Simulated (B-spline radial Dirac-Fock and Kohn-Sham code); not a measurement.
**Relativistic shifts of the levels of Rf⁶⁰⁺**

System: rutherfordium as Rf⁶⁰⁺ in the configuration [Kr] 4d8 (predicted ground configuration).

Both columns are ΔSCF binding energies of the configuration average from an atomic code on a B-spline grid: non-relativistic Hartree-Fock with a point nucleus, and Dirac-Fock with a finite nucleus and the Coulomb interaction alone, averaged over the two j levels with weights 2j+1.

| shell | Hartree-Fock (eV) | Dirac-Fock (eV) | shift (eV) | shift (%) |
| --- | --- | --- | --- | --- |
| 1s | 133619.6 | 161355.5 | +27735.97 | +20.76 |
| 2s | 26659.8 | 34550.1 | +7890.33 | +29.60 |
| 2p | 25969.2 | 28758.0 | +2788.74 | +10.74 |
| 3s | 9391.4 | 11546.1 | +2154.70 | +22.94 |
| 3p | 9057.1 | 9921.9 | +864.80 | +9.55 |
| 4s | 4489.5 | 5238.7 | +749.23 | +16.69 |
| 4p | 4326.2 | 4643.7 | +317.51 | +7.34 |
| 4d | 4039.5 | 4074.5 | +35.00 | +0.87 |

Relativity binds 1s, 2s, 2p, 3s, 3p, 4s, 4p, 4d more strongly, among those listed most of all 2s in relative terms.

Values without a named source are computed, but for edge energies of neutral atoms, which are taken from tables.
